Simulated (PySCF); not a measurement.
Geometry:
```tsv
atom	x (Å)	y (Å)	z (Å)
Ti1	0.017	-0.005	-0.002
O2	-0.176	0.043	1.775
H3	-0.501	0.759	2.328
O4	1.748	0.105	-0.434
H5	2.520	0.000	0.129
O6	-0.846	1.372	-0.747
H7	-1.674	1.366	-1.235
O8	-0.663	-1.545	-0.602
H9	-0.292	-2.164	-1.237
```

Geometry: PBE0-D3(BJ)/def2-SVP; GIAO shifts from PySCF 2.14.0 with density-fitted response routines, gas phase, non-relativistic, averaged over equivalent atoms.

At PBE/pcSseg-1 (pcSseg-2 on Ti) (161 basis functions, 45 s wall time on 1 thread of an AMD EPYC, shared host):
```
      atoms  δ (ppm)
        Ti1   -737.2
O2/O4/O6/O8    317.3
H3/H5/H7/H9     7.08
```

Referencing at the same level of theory: TiCl4 for ⁴⁹Ti (-987.14 ppm); ¹⁷O (334.63 ppm) against H2O; ¹H (31.20 ppm) vs TMS.

Question: Predict the values at B3LYP/pcSseg-1 (pcSseg-2 on Ti) on the same geometry.

Answer: 
```csv
atoms,δ at B3LYP/pcSseg-1 (pcSseg-2 on Ti),change
Ti1,-823.1,-85.9
O2/O4/O6/O8,318.2,+0.9
H3/H5/H7/H9,6.90,-0.18
```

Shifts are taken against calculated references (same method and geometry level): TiCl4 for ⁴⁹Ti (σref -1001.30); H2O for ¹⁷O (σref 334.04); ¹H (σref 31.38) vs TMS.

The largest change is at Ti1 (Ti bonded to 4 O). Cost: 161 basis functions, 27 s wall time on 1 thread of an AMD EPYC, shared host.

Unscaled 17O shifts of doubly bonded oxygen tend to come out too high, by tens of ppm or more. Experimental scales use liquid or dissolved standards, which lie at an offset from isolated H2O (liquid H2O: subtract about 36 ppm).
